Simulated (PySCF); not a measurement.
An unknown is described by computed data only.

Elements present: B, C, H and P. Monoisotopic mass: 90.0770 u.

| Quantity | Value |
| --- | --- |
| XPS | P2p3/2 137.8, B1s 193.9, C1s 289.2 (×3), P1s 2151.4 eV [ΔSCF SCAN, pcX-2 on the ionised atom, pcseg-1 elsewhere, spin-free X2C, 2p3/2 from a spin–orbit splitting computed afterwards within the 2p shell] |
| Polarisability | 83.8 au [wB97X-D/def2-SVPD] |
| NMR, other nuclei | isotropic shieldings of nuclei other than C and H, by class: 116 (1 B), 488 (1 P) ppm [GIAO KT2/pcSseg-1] |
| Rotational structure | rotational constants A, B, C: 3.764, 2.549, 2.546 GHz [PBE0-D3(BJ)/def2-SVP] |
| 13C NMR | chemical shifts (computed TMS as zero) by class: 10.9 (3 C) ppm [GIAO KT2/pcSseg-1] |
| UV, first state | lowest singlet excitation: 7.39 eV (168 nm, f = 0.058) [TDDFT wB97X-D/def2-SVPD] |
| Dipole | 3.52 D [wB97X-D/def2-SVPD] |

Gas-phase values; electronic properties from PySCF, density fitting. Levels stand in brackets. Isolated species at its PBE0-D3(BJ)/def2-SVP geometry, gas phase. Each NMR value is the plain mean over a class of atoms that symmetry, rotation or inversion makes alike.

Task: Which formula fits the mass and the elements?

Result: C3H12BP (calculated 90.0770). No other formula that holds each of these elements comes within 0.0003 u with a fitting electron parity and a possible valence count.

Task: Propose a structure and show how it fits.

Result: 3 carbons fall into 1 class: carbon bonded to B and 3 H (10.9 ppm, 3 C). The other shieldings belong to: 116 ppm, boron bonded to 3 C and P; 488 ppm, phosphorus bonded to B and 3 H. The core levels belong to: P2p3/2 137.8 eV, phosphorus bonded to B and 3 H; B1s 193.9 eV, boron bonded to 3 C and P; C1s 289.2 eV, carbon bonded to B and 3 H; P1s 2151.4 eV, phosphorus bonded to B and 3 H. By its constants the optimised geometry is a nearly prolate symmetric top. Structure: `CB(C)(C)<-P` (B(PH3)Me3). The assignments are read from this structure; whether some other isomer fits the data as well wasn't checked.

Run times: 4 timed runs behind this (inputs of 17 atoms) needed 23 to 50 s of wall time each, on one thread of Arm Neoverse V1. Among them: KT2/pcSseg-1 NMR shielding, 23 s; TDDFT wB97X-D/def2-SVPD, 42 s; PBE0-D3(BJ)/def2-SVP geometry optimisation, 50 s. Each time covers all that its run computed. The hosts were shared with other jobs.
